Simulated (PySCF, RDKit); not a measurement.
The same groups moved round the core (azulene hydroxy+boryl). All species are isolated molecules in the gas phase. One relaxed conformer stands for each flexible species; it need not be the lowest. Strings in code marks are SMILES.

Quantity: electronic energy of isomers of C10H9BO relative to `Bc1c(O)cc2cccccc1-2`, in eV. Force-field values (RDKit) are differences of steric energies, which aren't made for comparing isomers with other bonds.

Level 1: ωB97X-D3(BJ)/def2-TZVP // PBE0-D3(BJ)/def2-SVP (PySCF)
Level 2: B3LYP/6-31G* // PBE0-D3(BJ)/def2-SVP (PySCF)
Level 3: PBE/6-31G* // PBE0-D3(BJ)/def2-SVP (PySCF)
Level 4: UFF, relaxed from the DFT geometry (RDKit)

```tsv
species	level 2	level 3	level 4
`Bc1ccc(O)cc2cccc1-2`	0.85	0.87	0.155
`Bc1cc2ccc(O)ccc-2c1`	0.433	0.47	-0.093
`Bc1ccc2cccc-2cc1O`	0.82	0.83	0.146
`Bc1ccc2cccc(O)cc1-2`	0.290	0.311	-0.007
`Bc1cc(O)cc2cccc-2c1`	0.66	0.67	0.021
```

Problem. What does level 1 give for each, and how far do the other levels lie from it on average?

Solution. 
- `Bc1ccc(O)cc2cccc1-2`: 0.80
- `Bc1cc2ccc(O)ccc-2c1`: 0.403
- `Bc1ccc2cccc-2cc1O`: 0.80
- `Bc1ccc2cccc(O)cc1-2`: 0.281
- `Bc1cc(O)cc2cccc-2c1`: 0.66
Mean absolute difference from level 1, which has limits of its own, over these rows (drawn at random from the members that have all these levels): level 2 0.022 eV, level 3 0.041 eV, level 4 0.55 eV.
